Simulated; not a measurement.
All-electron atom: the scandium ion Sc2+ in [Ne] 3s2 3p5 3d1 4f1 (not the ground configuration). All-electron calculation, scalar-relativistic Kohn-Sham, SCAN, spin-polarised, spherical densities, finite nucleus; open shells are filled with parallel spins first; meta-GGA in the generalised Kohn-Sham scheme; Fermi nuclear charge, rms radius 3.5459 fm. Program: a radial shooting solver on a logarithmic mesh with Libxc functionals.

Unscreened Slater integrals over Kohn-Sham orbitals (hartree). They are taken over the spin-up orbitals.

F0(4f,4f): 0.15493
F2(4f,4f): 0.085210
F4(4f,4f): 0.056550
F6(4f,4f): 0.041714
F0(4f,3d): 0.19475
F2(4f,3d): 0.023612
F4(4f,3d): 0.0078253
G1(4f,3d): 0.0090830
G3(4f,3d): 0.0051858
G5(4f,3d): 0.0035466
F0(4f,3p): 0.19512
F2(4f,3p): 0.016995
G2(4f,3p): 0.0026273
G4(4f,3p): 0.0016915
F0(4f,3s): 0.19518
G3(4f,3s): 0.0014492
F0(3d,3d): 0.68506
F2(3d,3d): 0.32683
F4(3d,3d): 0.20545
F0(3d,3p): 0.73795
F2(3d,3p): 0.35719
G1(3d,3p): 0.44531
G3(3d,3p): 0.27116
F0(3d,3s): 0.75833
G2(3d,3s): 0.34070
F0(3p,3p): 0.80543
F2(3p,3p): 0.40827
F0(3p,3s): 0.82975
G1(3p,3s): 0.55473
F0(3s,3s): 0.85672

Derived for the open shells (J is the average intra-shell exchange parameter used in DFT+U). 3p: J = F2/5 = 0.08165 hartree. 3d: Racah B = F2/49 - 5 F4/441 = 0.004341 hartree, C = 35 F4/441 = 0.01631 hartree, C/B = 3.76, F4/F2 = 0.629, J = (F2 + F4)/14 = 0.03802 hartree. 4f: F4/F2 = 0.664, F6/F2 = 0.490, J = (286 F2 + 195 F4 + 250 F6)/6435 = 0.007121 hartree.

The run behind this took 0.21 s of wall time on one thread (processor not recorded).
